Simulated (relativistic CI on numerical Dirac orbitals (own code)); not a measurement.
Calculated at this level of theory: Dirac-Coulomb-Breit CI, orbitals from a KLI potential per configuration, model QED (radiative potential, 1s self-energy scaled to tabulated hydrogen-like ionisation energies), unscaled Slater integrals (own radial code, finite nucleus).

The strongest absorption lines from the ground level of an ion, among the configurations computed and to levels below about 14600 eV (vacuum wavelength in Å, gf): 1.1400 (0.049), 1.1802 (0.072), 1.5254 (0.11), 1.6436 (0.00021), 1.6792 (0.27), 2.5333 (0.00013), 5.8482 (1), 46.361 (0.043).

(1) Which ion is it?
A. Lv104+
B. Ra76+
C. No88+
D. No90+

## Answers

(1) D. No90+ has 12 electrons and the ground level 3s2 1S_0; the strongest line goes to 3s 3p 1P°_1. The pattern of lines fixes the number of electrons, and along that sequence the line energies rise steadily with the charge (about as its square where n changes within one kind of shell, about linearly where n is kept but much faster in heavy ions where fine structure, which grows about as Z⁴, sets the gap, and irregularly where shells cross), which fixes Z. Configurations outside the model, such as inner-shell arrays, can give stronger lines. At this charge energies of transitions that change n are usually good to better than 1 %, and those within a shell (Δn = 0) to a few per cent.

LS names give the leading component of a level, which can be under half, so a name can repeat, a term be missing and a line seem to break the LS rules.

Run time: the calculation behind this took 0.68 s (wall time) on one thread (processor not recorded).
